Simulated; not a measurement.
Question: All-electron atom: the protactinium ion Pa65+ in [Ar] 3d8. All-electron calculation, non-relativistic Kohn-Sham, LB94 model potential, spin-polarised, spherical densities, point nucleus; open shells are filled with parallel spins first (spin-orbit coupling, left out, can overturn this in heavy ions); relativity is left out, which matters for an element this heavy. Program: a radial shooting solver on a logarithmic mesh with Libxc functionals. Some entries of the table are withheld. Estimate them.

| orbital | occ. | eigenvalue (hartree) | <1/r> (bohr^-1) |
|---|---|---|---|
| 1s down | 1 | -3776.800 | 90.49 |
| 1s up | 1 | -3776.782 | 90.49 |
| 2s up | 1 | -782.2246 | 21.53 |
| 2s down | 1 | -782.1191 | 21.54 |
| 2p up | 3 | -762.8890 | 21.58 |
| 2p down | 3 | -762.8531 | 21.58 |
| 3s up | 1 | -301.0537 | 8.753 |
| 3s down | 1 | -300.6372 | 8.745 |
| 3p up | 3 | -292.1852 | (1) |
| 3p down | 3 | -291.7374 | (2) |
| 3d up | 5 | (3) | 8.650 |
| 3d down | 3 | (4) | 8.651 |

Answer: 
(1) 3p up <1/r> (bohr^-1): 8.721
(2) 3p down <1/r> (bohr^-1): 8.714
(3) 3d up eigenvalue (hartree): -276.3852
(4) 3d down eigenvalue (hartree): -275.9272

The calculation behind this needed 0.11 s on one thread (processor not recorded).
